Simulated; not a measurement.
Values are calculated unless marked as measured or tabulated.
Q: Coulomb parameter of the 4d shell of the palladium ion Pd2+ in the model configuration [Kr] 4d6.5 5p1.5, as a second difference U = [E(n + 1) + E(n - 1) - 2 E(n)] / (1)^2 with all orbitals relaxed. "Bare": the charge of the atom changes with n. "Screened": the 5p shell takes up the change at fixed total charge, which measures U(4d,4d) + U(5p,5p) - 2 U(4d,5p). Level of theory: scalar-relativistic Kohn-Sham, PBEsol, spin-unpolarised, spherical densities, finite nucleus; Fermi nuclear charge, rms radius 4.5318 fm (a radial shooting solver on a logarithmic mesh with Libxc functionals). Estimate both.

A: U(bare) = 13.984 eV, U(screened by 5p) = 3.251 eV, against the Slater integral F0(4d,4d) = 18.969 eV with frozen orbitals.

Timing: 5 timed runs behind this took 0.1 s of wall time each, on one thread (processor not recorded).
